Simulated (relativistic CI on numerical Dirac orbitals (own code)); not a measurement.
Computed by Dirac-Coulomb-Breit CI, KLI orbitals optimised for each configuration, model QED (radiative potential, 1s self-energy scaled to tabulated hydrogen-like ionisation energies), unscaled Slater integrals (own radial code, finite nucleus).

CI space (outside the closed core 1s2): 2s, 2p, 3s, 3p, 3d, 4s, 4p, 4d, 4f, 5s, 5p, 5d, 5f, 5g, 6s, 6p, 6d. Levels of other configurations are missing.

At this charge energies of transitions that change n are usually good to better than 1 %, and those within a shell (Δn = 0) to a few per cent.

Outline of the computed level scheme of Sg CIV. Lowest level of each configuration: 2s 2S_1/2 at 0.0 eV; 2p 2P°_1/2 at 332.7 eV; 3s 2S_1/2 at 27322.0 eV; 3p 2P°_1/2 at 27400.7 eV; 3d 2D_3/2 at 29989.2 eV; 4s 2S_1/2 at 36443.2 eV; 4p 2P°_1/2 at 36473.1 eV; 4d 2D_3/2 at 37546.2 eV; 4f 2F°_5/2 at 37794.4 eV.

Some strong electric-dipole decays among the lowest 15 levels: 3d 2D_3/2 → 2p 2P°_1/2 (7.9e+15 s⁻¹); 3d 2D_5/2 → 2p 2P°_3/2 (7.4e+15 s⁻¹); 3p 2P°_1/2 → 2s 2S_1/2 (4.4e+15 s⁻¹); 4d 2D_3/2 → 2p 2P°_1/2 (3.0e+15 s⁻¹); 4d 2D_5/2 → 2p 2P°_3/2 (2.4e+15 s⁻¹); 4p 2P°_1/2 → 2s 2S_1/2 (1.8e+15 s⁻¹); 3s 2S_1/2 → 2p 2P°_3/2 (1.7e+15 s⁻¹); 4f 2F°_5/2 → 3d 2D_3/2 (1.6e+15 s⁻¹).

Time and hardware: the run behind this took 1.2 s of wall time on one thread (processor not recorded).
